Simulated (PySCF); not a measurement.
Two-component Hartree-Fock for At (astatine, neutral)

Start: [Xe] 4f14 5d10 6s2 6p5; 6p1/2 filled at m_j = -1/2, +1/2; 6p3/2 filled at m_j = -1/2, +1/2, +3/2. Calculated with PySCF 2.14 in x2c-TZVPPall-2c: generalised Hartree-Fock with the X2C-1e Hamiltonian and a Gaussian nucleus; one run each with spin-orbit coupling (SO) switched off, then screened by Boettger's factors.

```json
{"spinor shell": "1s1/2", "electrons": "2", "ε, spin-free (eV)": "-96289.0", "ε, screened SO (eV)": "-96240.3", "weight of nominal j (screened SO)": "1.000", "rms radius, screened SO (bohr)": "0.0172"}
{"spinor shell": "2s1/2", "electrons": "2", "ε, spin-free (eV)": "-17621.8", "ε, screened SO (eV)": "-17606.2", "weight of nominal j (screened SO)": "1.000", "rms radius, screened SO (bohr)": "0.0694"}
{"spinor shell": "2p1/2", "electrons": "2", "ε, spin-free (eV)": "-15014.6", "ε, screened SO (eV)": "-16905.8", "weight of nominal j (screened SO)": "1.000", "rms radius, screened SO (bohr)": "0.0585"}
{"spinor shell": "2p3/2", "electrons": "4", "ε, spin-free (eV)": "-15014.6", "ε, screened SO (eV)": "-14301.6", "weight of nominal j (screened SO)": "1.000", "rms radius, screened SO (bohr)": "0.0672"}
{"spinor shell": "3s1/2", "electrons": "2", "ε, spin-free (eV)": "-4376.3", "ε, screened SO (eV)": "-4370.8", "weight of nominal j (screened SO)": "1.000", "rms radius, screened SO (bohr)": "0.177"}
{"spinor shell": "3p1/2", "electrons": "2", "ε, spin-free (eV)": "-3626.0", "ε, screened SO (eV)": "-4054.8", "weight of nominal j (screened SO)": "1.000", "rms radius, screened SO (bohr)": "0.169"}
{"spinor shell": "3p3/2", "electrons": "4", "ε, spin-free (eV)": "-3626.0", "ε, screened SO (eV)": "-3460.0", "weight of nominal j (screened SO)": "1.000", "rms radius, screened SO (bohr)": "0.186"}
{"spinor shell": "3d3/2", "electrons": "4", "ε, spin-free (eV)": "-2879.1", "ε, screened SO (eV)": "-2951.4", "weight of nominal j (screened SO)": "1.000", "rms radius, screened SO (bohr)": "0.163"}
{"spinor shell": "3d5/2", "electrons": "6", "ε, spin-free (eV)": "-2879.1", "ε, screened SO (eV)": "-2826.6", "weight of nominal j (screened SO)": "1.000", "rms radius, screened SO (bohr)": "0.167"}
{"spinor shell": "4s1/2", "electrons": "2", "ε, spin-free (eV)": "-1072.3", "ε, screened SO (eV)": "-1070.3", "weight of nominal j (screened SO)": "1.000", "rms radius, screened SO (bohr)": "0.386"}
{"spinor shell": "4p1/2", "electrons": "2", "ε, spin-free (eV)": "-822.52", "ε, screened SO (eV)": "-930.57", "weight of nominal j (screened SO)": "1.000", "rms radius, screened SO (bohr)": "0.388"}
{"spinor shell": "4p3/2", "electrons": "4", "ε, spin-free (eV)": "-822.52", "ε, screened SO (eV)": "-779.95", "weight of nominal j (screened SO)": "1.000", "rms radius, screened SO (bohr)": "0.423"}
{"spinor shell": "4d3/2", "electrons": "4", "ε, spin-free (eV)": "-537.01", "ε, screened SO (eV)": "-553.29", "weight of nominal j (screened SO)": "1.000", "rms radius, screened SO (bohr)": "0.429"}
{"spinor shell": "4d5/2", "electrons": "6", "ε, spin-free (eV)": "-537.01", "ε, screened SO (eV)": "-524.42", "weight of nominal j (screened SO)": "1.000", "rms radius, screened SO (bohr)": "0.440"}
{"spinor shell": "4f5/2", "electrons": "6", "ε, spin-free (eV)": "-223.72", "ε, screened SO (eV)": "-226.33", "weight of nominal j (screened SO)": "1.000", "rms radius, screened SO (bohr)": "0.452"}
{"spinor shell": "4f7/2", "electrons": "8", "ε, spin-free (eV)": "-223.72", "ε, screened SO (eV)": "-219.82", "weight of nominal j (screened SO)": "1.000", "rms radius, screened SO (bohr)": "0.455"}
{"spinor shell": "5s1/2", "electrons": "2", "ε, spin-free (eV)": "-212.85", "ε, screened SO (eV)": "-212.14", "weight of nominal j (screened SO)": "1.000", "rms radius, screened SO (bohr)": "0.843"}
{"spinor shell": "5p1/2", "electrons": "2", "ε, spin-free (eV)": "-138.22", "ε, screened SO (eV)": "-159.86", "weight of nominal j (screened SO)": "1.000", "rms radius, screened SO (bohr)": "0.897"}
{"spinor shell": "5d3/2", "electrons": "4", "ε, spin-free (eV)": "-49.743", "ε, screened SO (eV)": "-51.915", "weight of nominal j (screened SO)": "1.000", "rms radius, screened SO (bohr)": "1.18"}
{"spinor shell": "5d5/2", "electrons": "6", "ε, spin-free (eV)": "-49.743", "ε, screened SO (eV)": "-47.534", "weight of nominal j (screened SO)": "1.000", "rms radius, screened SO (bohr)": "1.22"}
{"spinor shell": "6s1/2", "electrons": "2", "ε, spin-free (eV)": "-25.521", "ε, screened SO (eV)": "-25.329", "weight of nominal j (screened SO)": "1.000", "rms radius, screened SO (bohr)": "2.14"}
{"spinor shell": "6p1/2", "electrons": "2", "ε, spin-free (eV)": "-10.259", "ε, screened SO (eV)": "-12.611", "weight of nominal j (screened SO)": "0.987", "rms radius, screened SO (bohr)": "2.57"}
{"spinor shell": "6p3/2", "electrons": "3", "ε, spin-free (eV)": "-10.259", "ε, screened SO (eV)": "-9.175", "weight of nominal j (screened SO)": "0.991", "rms radius, screened SO (bohr)": "2.92"}
```

(1) Where does 5p3/2 lie, and what is the 5p spin-orbit splitting (screened SO)?

| quantity | spin-free | screened SO |
| --- | --- | --- |
| E (hartree) | -22849.35597 | -22897.88467 |
| M_J | 3/2 | 3/2 |
| ⟨J²⟩ | 3.762 | 3.761 |
| ⟨L²⟩ | 2.009 | 2.285 |
| ⟨S²⟩ | 0.753 | 1.035 |

Each row is a mean over spinors that exchange with the open shell spreads, by up to 1.976 eV (6s1/2).

Breit and QED terms are absent; they matter most for the inner s and p1/2 levels.

Densities and radii are taken from the X2C orbitals without a picture-change correction, which distorts them close to the nucleus.

Without spin-orbit coupling the j labels of p, d and f shells carry no meaning; the spin-free column gives the mean over the occupied spinors of each nl shell.

Results:

(1) At -129.24 eV, 30.616 eV above 5p1/2.

Time and hardware: two timed runs behind this took 4.2 s of wall time each, on one thread of Intel Xeon 6975P-C. The hosts were shared, so the times are rough. Work shared with other runs, such as the integrals, isn't counted.
